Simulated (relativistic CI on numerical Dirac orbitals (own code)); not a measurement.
Sensitivity of the levels of No83+ to α and to the nuclear radius

Method of calculation: Dirac-Coulomb-Breit CI, separate exchange-only KLI orbitals for each configuration, derivatives by finite differences, unscaled Slater integrals, QED left out (own radial code, finite nucleus).

CI space (outside the closed core [Ne]): 3s2.3p6.3d, 3s2.3p5.3d2, 3s.3p6.3d2, 3s2.3p6.4s, 3s2.3p6.4p, 3p6.3d3, 3p5.3d4. Double excitations out of closed p, d and f shells are left out; levels of such configurations are missing from the list, as are those of other unlisted configurations, and high levels can miss mixing partners.

With x = (α/α₀)² − 1 an excitation energy changes as ω = ω₀ + qx; K = 2q/ω₀ is the relative enhancement. Terms are leading LS components, so labels can repeat. The field-shift factor is F = δν/δ⟨r²⟩ for the transition from the lowest level.

Lowest level 3s2.3p6.3d 2D_3/2.

```tsv
Level	ω₀ (cm⁻¹)	q (cm⁻¹)	K	F (GHz/fm²)
3s2.3p6.3d 2D_5/2	2751693	2.871e+06	2.09	378
3s2.3p5.3d2 4D°_3/2	3165827	374300	0.236	291
3s2.3p5.3d2 4D°_1/2	3228400	402300	0.249	296
3s2.3p5.3d2 4F°_5/2	3250337	366200	0.225	293
3s2.3p5.3d2 2G°_7/2	3258900	343800	0.211	291
3s2.3p5.3d2 2P°_3/2	3579949	409400	0.229	303
3s2.3p5.3d2 4D°_5/2	5836994	3.229e+06	1.11	667
3s2.3p5.3d2 4G°_9/2	5872632	3.198e+06	1.09	666
3s2.3p5.3d2 4F°_7/2	5927190	3.218e+06	1.09	670
3s2.3p5.3d2 4D°_3/2	5986423	3.238e+06	1.08	669
3s2.3p5.3d2 2H°_11/2	5997031	3.175e+06	1.06	669
3s2.3p5.3d2 4P°_5/2	6000628	3.224e+06	1.07	671
3s2.3p5.3d2 2G°_7/2	6025421	3.205e+06	1.06	670
```

At this charge energies of transitions that change n are usually good to better than 1 %, and those within a shell (Δn = 0) to a few per cent.
